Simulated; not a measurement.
One elementary step

Start structure (CH₆BNO, closed shell), relaxed at PBE0-D4/def2-TZVP:

```xyz
10
angstrom
B -0.9872 0.5858 -0.1902
N 0.3413 0.1439 -0.1168
C 0.7782 -1.0942 0.4822
O -1.3697 1.7689 -0.7659
H -0.6482 2.2896 -1.1257
H -1.8557 -0.0976 0.2726
H 1.0893 0.7021 -0.4988
H 1.4612 -0.9250 1.3212
H 1.2827 -1.7434 -0.2410
H -0.0918 -1.6300 0.8623
```

The step: CH₆BNO ([CH3][NH][BH][OH]) → CH₅N ([CH3][NH2]) + BHO ([BH][O]) (still joined by a long B–N bond); bonds formed: N2–H5; bonds broken: O4–H5; bonds weakened to dative contacts: B1–N2. Basis: def2-TZVPP and def2-QZVPP; cores frozen in the correlated methods. Extrapolation: Hartree–Fock as exp(−7.88 √X), correlation as X^−2.97. Energies below are by CCSD(T) at an estimated basis limit (MP2 extrapolated from triple and quadruple zeta, plus CCSD(T) − MP2 in triple zeta).

**Question.** What are the electronic barrier and the energy of the step, from the start structure to the end structure? (An estimate is asked for; the value comes from the calculation.)

**Answer.** By the calculation: Barrier 198.7 kJ/mol; step energy 117.4 kJ/mol (uphill); reverse barrier, their difference, 81.3 kJ/mol. Barrier and step energy count from the start structure, the reverse barrier from the end structure.

The saddle point: One imaginary mode of 1579i cm⁻¹.
```json
{"pair": "N2–H5", "start (Å)": "2.57", "saddle (Å)": "1.27", "end (Å)": "1.02"}
{"pair": "B1–N2", "start (Å)": "1.40", "saddle (Å)": "1.57", "end (Å)": "1.69"}
{"pair": "O4–H5", "start (Å)": "0.96", "saddle (Å)": "1.32", "end (Å)": "2.43"}
```

Zero-point energy (harmonic, PBE0-D4): ZPE is 218.5 kJ/mol at the start and 206.0 kJ/mol at the saddle, so the barrier goes from 198.7 to 186.2 kJ/mol.

First-order rate constant out of the start structure at 298 K by transition-state theory, with harmonic vibrational free energies alone and no tunnelling: ΔA‡ = 186.6 kJ/mol, so k = (kB T/h) exp(−ΔA‡/kB T) ≈ 10^-20 s⁻¹ (an order of magnitude at best: rotation, the number of equivalent paths and anharmonicity are left out).

The T1 diagnostic stays at or below 0.016.

Labels in which every atom is bracketed show which atoms are joined, not bond orders.

For scale, one of the runs: CCSD(T)/def2-TZVPP, 208 basis functions, launched by `dft run in.yaml --threads 4 --pin off --events-out ev --progress --plain --max-ram 9574MiB`. Hardware: 4 CPU threads of an Arm Neoverse V2, shared host. Wall time 43 s; peak host memory 3 GiB.
